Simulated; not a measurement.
Question: All-electron atom: Rn2+ in [Hg] 6p4. Method: Dirac Kohn-Sham, LDA (Slater exchange, Perdew-Wang correlation), spin-unpolarised, spherical densities, point nucleus; open shells fill j = l - 1/2 first; computed with a radial shooting solver on a logarithmic mesh with Libxc functionals.

Spin-orbit splittings of the eigenvalues, e(l+1/2) - e(l-1/2), with zeta = 2 splitting/(2l+1) and mean radii in bohr:

shell  occ.  splitting (eV)  zeta (eV)  <r> j=l-1/2  <r> j=l+1/2
2p        6            2749       1833      0.05104      0.06047
3p        6           621.6      414.4       0.1533       0.1704
3d       10           130.2      52.08       0.1475       0.1527
4p        6           156.5      104.3       0.3564       0.3919
4d       10           29.15      11.66       0.3926       0.4036
4f       14               ?          ?       0.4044       0.4102
5p        6           33.00      22.00       0.8105       0.8953
5d       10           4.465      1.786        1.055        1.090
6p        4           4.411      2.940        2.078        2.324

Estimate the 4f splitting.

Answer: 7.046 eV (zeta = 2.013 eV).

The calculation behind this took 0.21 s of wall time on one thread (processor not recorded).
